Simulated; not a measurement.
Two members of one family (AlH3 adduct), computed with an electronic-structure code in the gas phase. The two geometries come from different levels. Binding counts from free atoms in the multiplicity of their measured ground term, without zero-point energy. The structures are stationary points that may keep the symmetry of their start.

First: Al(PMe2H)H3 (singlet, charge 0, PBE-D4/def2-SVP geometry).

```xyz
14

Al   -0.0459    2.1300   -0.8330
P     0.5046   -0.0647    0.1602
C    -0.4824   -0.4581    1.6632
C     0.2148   -1.4738   -0.9883
H     1.8417   -0.3193    0.6082
H    -0.2505    0.2866    2.4494
H    -0.2792   -1.4776    2.0439
H    -1.5562   -0.3622    1.4063
H    -0.8327   -1.4183   -1.3464
H     0.8829   -1.3641   -1.8650
H     0.3917   -2.4534   -0.5051
H    -1.6048    1.7392   -1.0587
H     0.9153    2.1162   -2.1293
H     0.3005    3.1197    0.3945
```

```csv
level,HOMO (eV),LUMO (eV),gap (eV),binding per atom (eV)
PBE-D4/def2-SVP,-6.21,-0.58,5.63,3.34
PBE-D4/def2-TZVP,-6.27,-0.87,5.40,3.34
BLYP-D4/def2-TZVP,-6.18,-0.77,5.41,3.31
r2SCAN-D4/def2-TZVP,-6.56,-0.52,6.04,3.33
PBE0-D4/def2-SVP,-7.45,0.27,7.72,3.32
```

Second: Al(NHMe2)H3 (singlet, charge 0, r2SCAN-D4/def2-SVP geometry).

```xyz
14

Al    1.055    0.613   -1.366
N    -0.004   -0.441    0.058
C    -1.458   -0.284   -0.121
C     0.431   -0.084    1.421
H     0.237   -1.423   -0.110
H    -1.737   -0.599   -1.136
H    -1.712    0.780   -0.006
H    -2.025   -0.873    0.621
H    -0.101   -0.679    2.185
H     1.514   -0.244    1.513
H     0.223    0.983    1.587
H     0.413   -0.008   -2.703
H     2.549    0.154   -0.985
H     0.613    2.106   -0.957
```

Q: Estimate how these quantities change from the first to the second (second minus first).

A: 
```csv
level,Δ HOMO (eV),Δ LUMO (eV),Δ gap (eV),Δ binding per atom (eV)
PBE-D4/def2-SVP,0.19,0.24,0.06,0.16
PBE-D4/def2-TZVP,0.17,0.17,0.00,0.14
BLYP-D4/def2-TZVP,0.18,0.13,-0.05,0.14
r2SCAN-D4/def2-TZVP,0.16,0.35,0.20,0.12
PBE0-D4/def2-SVP,0.16,0.26,0.10,0.15
```

Run times: 20 timed runs behind this (inputs of 14 atoms) took 0.85 to 22 s of wall time each (median 2.8 s), on 4 threads of Arm Neoverse V1 or Arm Neoverse V2. Of these: PBE-D4/def2-SVP single point (2 runs), 0.85 to 1.2 s each; PBE0-D4/def2-SVP single point (2 runs), 1 to 1.3 s each; PBE0-D4/def2-TZVP single point (2 runs), 1.8 to 2.8 s each; PBE-D4/def2-TZVP single point (4 runs), 1.7 to 11 s each; r2SCAN-D4/def2-TZVP single point (6 runs), 2.9 to 22 s each; PBE-D4/def2-SVP relaxation, 9.5 s. This isn't a like-for-like benchmark. The hosts were shared, and the program was a development build.
